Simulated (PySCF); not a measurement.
The aim was a calculation of Cl (SMILES [Cl-]), charge -1, singlet with CCSD/6-31G (PySCF).

Input for PySCF:
```python
from pyscf import gto, scf, cc

mol = gto.Mole()
mol.atom = '''
    Cl    0.000000    0.000000    0.000000
'''
mol.basis = '6-31g'
mol.charge = -1
mol.spin = 0
mol.verbose = 4
mol.build()

mf = scf.RHF(mol)
mf.kernel()

mycc = cc.CCSD(mf, frozen=10)
mycc.kernel()
print('E(CCSD) = %.10f' % mycc.e_tot)
mf.analyze()
```

What the program printed (banner, timings and long lists left out):

```
******** <class 'pyscf.scf.hf.RHF'> ********
method = RHF
initial guess = minao
damping factor = 0
level_shift factor = 0
DIIS = <class 'pyscf.scf.diis.CDIIS'>
diis_start_cycle = 1
diis_space = 8
diis_damp = 0
SCF conv_tol = 1e-09
SCF conv_tol_grad = None
SCF max_cycles = 50
direct_scf = True
direct_scf_tol = 1e-13
Set gradient conv threshold to 3.16228e-05
Initial guess from minao.
init E= -459.22724404626
  HOMO = -0.436043654140146  LUMO = 0.504206607182283  gap/eV = 25.58551
cycle= 1 E= -459.487665897189  delta_E= -0.26  |g|= 0.326  |ddm|= 0.442
  HOMO = -0.0530095084747302  LUMO = 0.88428419282242  gap/eV = 25.50506
cycle= 2 E= -459.521158878498  delta_E= -0.0335  |g|= 0.11  |ddm|= 0.689
  HOMO = -0.122734006831555  LUMO = 0.832532412237159  gap/eV = 25.99412
cycle= 3 E= -459.524550113679  delta_E= -0.00339  |g|= 0.00221  |ddm|= 0.154
  HOMO = -0.12440266875542  LUMO = 0.832242567469961  gap/eV = 26.03164
cycle= 4 E= -459.524551436897  delta_E= -1.32e-06  |g|= 0.000334  |ddm|= 0.00343
  HOMO = -0.124337513205963  LUMO = 0.832338514800859  gap/eV = 26.03248
cycle= 5 E= -459.52455148351  delta_E= -4.66e-08  |g|= 7.64e-06  |ddm|= 0.000871
  HOMO = -0.124343446993496  LUMO = 0.832342980573541  gap/eV = 26.03276
cycle= 6 E= -459.524551483528  delta_E= -1.83e-11  |g|= 1.12e-07  |ddm|= 1.63e-05
  HOMO = -0.124343331128097  LUMO = 0.832342905365432  gap/eV = 26.03276
Extra cycle  E= -459.524551483528  delta_E= 2.27e-13  |g|= 2.13e-08  |ddm|= 1.53e-07
converged SCF energy = -459.524551483528

******** <class 'pyscf.cc.ccsd.CCSD'> ********
CC2 = 0
Traceback (most recent call last):
  File "input.py", line 17, in <module>
    mycc.kernel()
  File "site-packages/pyscf/cc/ccsd.py", line 1088, in kernel
  File "site-packages/pyscf/cc/ccsd.py", line 1095, in ccsd
  File "site-packages/pyscf/cc/ccsd.py", line 1269, in dump_flags
  File "site-packages/pyscf/cc/ccsd.py", line 1037, in dump_flags
  File "site-packages/pyscf/cc/ccsd.py", line 1004, in nocc
  File "site-packages/pyscf/mp/mp2.py", line 360, in get_nocc
AssertionError
```

**Question.** What went wrong, and how is it mended?

**Answer.** `frozen` counts orbitals, but it was given the number of core electrons, 10. Cl⁻ has only 9 occupied orbitals, so none is left to correlate. The run stops with an error: `AssertionError`. Mend: give the number of core orbitals, or none as in the mended run.
```diff
-mycc = cc.CCSD(mf, frozen=10)
+mycc = cc.CCSD(mf)
 mycc.kernel()
```
The mended run converges to -459.57441 Eh.
